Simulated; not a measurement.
A set of 12 reactions (redistribution), with CCSD(T)/CBS values in kJ/mol:

| reaction | ΔE |
| --- | --- |
| `[CH3][In]([NH2])[O][SiH3]` + `[NH2][GeH2][SiH2]O` → `[CH3][InH][O][SiH3]` + `[NH2][GeH2][SiH](N)O` | -41.8 |
| `[CH3][Al]([CH3])[CH2]F` + `[CH3][Y]([OH])[F]` → `[CH3][Al]([OH])[CH2]F` + `[CH3][Y]([CH3])[F]` | 59.0 |
| `C#C[SiH2][CH](F)[AlH2]` + `[SiH3][SiH2][GaH2]` → `C#C[SiH2][GaH2]` + `F[CH]([AlH2])[SiH2][SiH3]` | 33.2 |
| `COBCN` + `N[SiH](N)[SiH3]` → `COB[SiH3]` + `NC[SiH](N)N` | 22.0 |
| `[OH][Al]([F])[TeH]` + `FCC[SiH3]` → `FC[TeH]` + `[OH][Al]([F])[CH2][SiH3]` | 99.3 |
| `[OH][Zr]([OH])([F])[F]` + `[SiH3]SCS` → `[OH][Zr]([OH])([F])[SH]` + `FCS[SiH3]` | 118.7 |
| `BNC` + `C=C[Si](O)(O)O` → `CNBO` + `C=C[SiH](O)O` | 9.9 |
| `[BH2][SnH2][CH3]` + `NB(O)Cl` → `[BH2][SnH2][OH]` + `CB(N)Cl` | 72.9 |
| `N#C[Si](F)(F)F` + `ClB(Cl)B(Cl)Cl` → `F[Si](F)(F)B(Cl)Cl` + `N#CB(Cl)Cl` | 6.4 |
| `[CH3][SnH]([NH2])[Cl]` + `O[SiH]1[SiH2]S1` → `[CH3][SnH]([NH2])[OH]` + `Cl[SiH]1[SiH2]S1` | 71.0 |
| `CB(Cl)N([SiH3])[SiH3]` + `NC=[Se]` → `CBN([SiH3])[SiH3]` + `NC(Cl)=[Se]` | 151.8 |
| `OC[SiH2][SiH3]` + `B[NH][Al]([CH3])[CH3]` → `BN[SiH2][SiH3]` + `[CH3][Al]([CH3])[CH2]O` | 58.0 |

Isolated molecules relaxed with PBE0-D4/def2-TZVP; ΔE leaves out vibrations. CCSD(T)/CBS adds triple-zeta CCSD(T) − MP2 to the extrapolated MP2 energy (def2 sets, frozen cores). This one scheme is used for every species. Functionals use def2-TZVPP. B3LYP here is the variant with VWN-RPA as its local correlation; programs differ in this. Elements past krypton have def2 core potentials. For Ga, Ge, In, Se, Sn, Te, Y, Zr outer-core shells are correlated without core-valence functions, which leaves a few kJ/mol of doubt a bond. Scalar relativity is left out up to krypton. Each species was taken in one conformer, which may not be the lowest.

(1) Give the mean, mean absolute and largest difference (level minus CCSD(T)/CBS, kJ/mol) for: PBE-D4, r2SCAN-D4, PBE0-D4, B3LYP-D4, ωB97X-V, ωB97M-V, B2PLYP, PBE, PBE0, B3LYP, SCS-MP2/def2-TZVPP, CCSD(T)/def2-TZVPP, MP2/def2-QZVPP, SCS-MP2/def2-QZVPP. (Estimate.)

The largest T1 diagnostic in the set is 0.017, for `NC=[Se]` (customary mark 0.02).

CCSD(T)/CBS is a level of theory with its own doubt, and the functionals carry their triple-zeta basis error, so these figures describe this set and don't rank the functionals.

## Answers

(1) Computed: 
```csv
level,mean,mean absolute,largest
PBE-D4,-4.1,5.3,-16.2
r2SCAN-D4,-1.7,3.9,-7.8
PBE0-D4,-1.3,4.0,-10.5
B3LYP-D4,-3.4,4.0,-9.9
ωB97X-V,-1.2,2.6,-8.0
ωB97M-V,-1.1,2.7,-10.3
B2PLYP,-2.4,3.0,-7.0
PBE,-4.9,5.9,-16.4
PBE0,-2.0,4.5,-10.7
B3LYP,-4.6,5.8,-11.4
SCS-MP2/def2-TZVPP,-0.6,1.6,-3.8
CCSD(T)/def2-TZVPP,-0.6,1.9,-5.9
MP2/def2-QZVPP,1.0,1.6,6.7
SCS-MP2/def2-QZVPP,-0.2,1.6,4.3
```

Wall-clock times of runs on species here (5 to 15 atoms): PBE-D4/def2-TZVPP single point (48 runs), 0.9 to 11 s each on 2 to 4 threads, plus one NVIDIA H100 GPU for 4 of the runs; wB97X-V/def2-TZVPP single point (48 runs), 2.3 to 33 s each on 2 to 4 threads, plus one NVIDIA H100 GPU for 4 of the runs; wB97M-V/def2-TZVPP single point (48 runs), 3 to 37 s each on 2 to 4 threads, plus one NVIDIA H100 GPU for 4 of the runs; PBE0-D4/def2-TZVP vibrational analysis (37 runs), 28 s to 5.3 min each on 2 to 4 threads, plus one NVIDIA H100 GPU for 4 of the runs. They ran on various AMD EPYC, Arm Neoverse and Intel Xeon processors (where recorded). Some hosts and some GPUs were shared, so the times are rough. The program was a development build.
